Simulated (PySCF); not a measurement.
Ga(H)2(F)(MeCN) (C2H5FGaN), SMILES CC#N.[F][GaH2] (of its parts, which are bonded in the computed structure), neutral, multiplicity 1.

Geometry optimised at ωB97X-D3(BJ)/def2-SVP. The structure was generated by enumeration; whether it is a known compound was not checked.

Two levels are set side by side: PBE/def2-TZVP (PySCF) and r2SCAN/def2-TZVP (PySCF). Same geometry, gas phase. Differences are taken from unrounded values.

| quantity | r2SCAN | PBE | PBE minus r2SCAN |
|---|---|---|---|
| orbital gap (eV) | 4.99 | 4.41 | -0.58 |
| highest occupied level (eV) | -6.52 | -6.18 | 0.34 |
| lowest empty level (eV) | -1.53 | -1.78 | -0.25 |
| dipole moment (D) | 8.13 | 7.93 | -0.20 |
| mean polarisability (bohr³) | 59.0 | 61.1 | 2.1 |

Rough cost on one machine, each run with all the roots and properties that it gave: r2SCAN against PBE about 3 times.
